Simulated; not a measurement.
Neutral dysprosium, 66 electrons, occupied as [Kr] 4d10 4f10 5s2 5p5 6s2 5f1 (not the ground configuration). Method: scalar-relativistic Kohn-Sham, LDA (Slater exchange, VWN5 correlation), spin-polarised, spherical densities, finite nucleus; open shells are filled with parallel spins first (spin-orbit coupling, left out, can overturn this in heavy ions); Fermi nuclear charge, rms radius 5.2218 fm; computed with a radial shooting solver on a logarithmic mesh with Libxc functionals.

Local quantities along the radius. ELF = 1/(1 + alpha^2) is the electron localisation function; alpha = (tau - tau_W)/tau_unif compares the Pauli kinetic energy density with that of the uniform gas (summed over spins). tau is taken from the large components.

```
   r/bohr * ELF (the largest magnitude, 0.999, reaches the edge; | marks zero)
 0.001829 |                                                      *
   0.0026 |                                                      *
 0.003697 |                                                      *
 0.005257 |                                                      *
 0.007475 |                                                      *
  0.01063 |                                                     *
  0.01523 |                                                *
  0.02166 |                              *
   0.0308 |                 *
   0.0438 |                            *
  0.06227 |                                        *
  0.08855 |                              *
   0.1259 |                   *
    0.179 |                                     *
   0.2546 |                               *
    0.362 |              *
   0.5147 |                                      *
   0.7318 |                            *
    1.041 |                  *
     1.48 |                            *
    2.104 |           *
    2.992 |            *
    4.288 |                                              *
    6.097 |*
    8.669 *
    12.33 |*
    17.53 |*
    24.92 *
    35.44 *
```

On this mesh the ELF has minima near r = 0.031, 0.13, 0.36, 1.0, 2.5 bohr, which separate the shells, and maxima near 0.062 (0.74), 0.21 (0.73), 0.51 (0.71), 1.5 (0.53), 4.3 (0.85).

Run time: the run behind this took 0.42 s of wall time on one thread of Arm Neoverse N1. The host was shared with other jobs, which can slow a run.
